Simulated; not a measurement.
Reactions of `FBOCF`.

Isolated molecules relaxed with PBE0-D4/def2-TZVP; ΔE leaves out vibrations. CCSD(T)/CBS adds triple-zeta CCSD(T) − MP2 to the extrapolated MP2 energy (def2 sets, frozen cores). This one scheme is used for every species, atoms too. Functionals use def2-TZVPP. B3LYP here is the variant with VWN-RPA as its local correlation; programs differ in this. Open shells (•) are unrestricted, without spin–orbit coupling. Spin–orbit coupling would lower the free atoms: a little for B, C, F, O. For Se outer-core shells are correlated without core-valence functions, so the limit isn't a true one: a few kJ/mol of doubt a bond, and 10 to 20 or more in all where bonds break to atoms. Scalar relativity is left out up to krypton. Each species was taken in one conformer, which may not be the lowest.

```
                                        reaction  CCSD(T)/CBS(def2) (eV)
                       `FBOCF` → `[CH]F` + `OBF`                    3.53
       `FBOCF` + `O[SiH3]` → `FCOBO[SiH3]` + H–F                    0.05
                 `FBOCF` + `BC` → `CBBF` + `OCF`                       ?
                     `FBOCF` + H₂ → `BOCF` + H–F                    1.31
               `FBOCF` + `C=N` → `C=NBF` + `OCF`                    0.55
        `FBOCF` + `CC[SeH]` → `CC[Se]BF` + `OCF`                    0.61
`FBOCF` + `[NH2][AlH2]` → `FC[NH][AlH2]` + `OBF`                   -0.22
                     `FBOCF` + H₂ → `COBF` + H–F                       ?
            `FBOCF` → B• + C• + 2 F• + 3 H• + O•                   34.39
               `FBOCF` + `OBO` → `OBOCF` + `OBF`                       ?
```

(1) Fill in the missing values. (Estimate.)

Largest T1 diagnostic: 0.018, for `[CH]F`.

## Answers

(1) The calculation gave: `FBOCF` + `BC` → `CBBF` + `OCF`: +1.70 eV; `FBOCF` + H₂ → `COBF` + H–F: -0.83 eV; `FBOCF` + `OBO` → `OBOCF` + `OBF`: -0.05 eV.

Wall times of runs on species here (2 to 12 atoms): PBE0-D4/def2-TZVPP single point (20 runs), 0.05 to 4.9 s each; PBE0-D4/def2-TZVP relaxation (20 runs), 0.15 to 45 s each; CCSD(T)/def2-TZVPP single point (20 runs), 0.1 s to 5.8 min each; PBE0-D4/def2-TZVP vibrational analysis (18 runs), 0.15 s to 2.9 min each. They ran on 2 to 4 threads of various AMD EPYC and Arm Neoverse processors (where recorded). Some hosts were shared, so the times are rough. The program was a development build.
